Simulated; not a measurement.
H5InO (SMILES O.[InH3]) moved off its minimum; all values from the program, cores frozen in correlated methods. Elements past Kr take the def2 small-core potentials, without spin–orbit coupling.
(charge 0, multiplicity 1)
```xyz
7

In    -0.2844     0.1062    -0.0689
H     -0.6855     0.5337     1.6421
H      0.2235     1.4739    -0.8602
H     -0.9027    -1.3002    -0.9125
O      1.6919    -0.7745     0.4095
H      2.5792    -0.3295     0.0260
H      2.0548    -1.6185     0.2612
```

Forces at HF/def2-TZVPP (eV/Å):

```csv
atom,Fx,Fy,Fz
In1,-1.543,-0.298,1.074
H2,-0.037,-0.377,-0.526
H3,0.507,0.972,-0.849
H4,-0.018,0.078,0.110
O5,6.239,1.949,-1.955
H6,-4.196,-0.634,1.826
H7,-0.952,-1.690,0.320
```

### Question
Give the forces (eV/Å), the total energy and the dipole at CCSD(T)/def2-TZVPPD.

### Answer

| atom | Fx | Fy | Fz |
|---|---|---|---|
| In1 | -1.610 | -0.294 | 0.987 |
| H2 | -0.027 | -0.320 | -0.360 |
| H3 | 0.560 | 1.090 | -0.883 |
| H4 | -0.055 | -0.075 | 0.021 |
| O5 | 4.684 | 2.496 | -1.177 |
| H6 | -3.190 | -0.315 | 1.363 |
| H7 | -0.361 | -2.582 | 0.050 |
Energy -267.3596 hartree, dipole 4.91 D.
